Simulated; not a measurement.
All values below come from PBE-D3(BJ)/def2-SVP // PBE0-D3(BJ)/def2-SVP. All species are isolated molecules in the gas phase. One relaxed conformer stands for a flexible species; it need not be the lowest.  In the def2 sets, heavy atoms carry core potentials.

Reference species (SMILES): `C[N](C)[Sn]([CH2]CCC)([N](C)C)[N](C)C` (neutral, multiplicity 1).

```json
{
  "LUMO": "-0.48 eV",
  "HOMO–LUMO gap": "3.77 eV",
  "adiabatic ionisation energy (no zero-point term)": "6.44 eV"
}
```

After one change: the LUMO falls by 0.41 eV; the HOMO–LUMO gap falls to 3.42 eV; the adiabatic ionisation energy (no zero-point term) rises by 0.04 eV.

Name the change that produced these shifts. The new species is one of these.
A. `C=C[CH2][Sn]([N](C)C)([N](C)C)[N](C)C`
B. `C[N](C)[Sn]([CH3])([N](C)C)[N](C)C`
C. `C=CC[CH2][Sn]([N](C)C)([N](C)C)[N](C)C`
D. `C[N](C)[Sn]([N](C)C)([N](C)C)[C](C)(C)C`

C, `C=CC[CH2][Sn]([N](C)C)([N](C)C)[N](C)C`
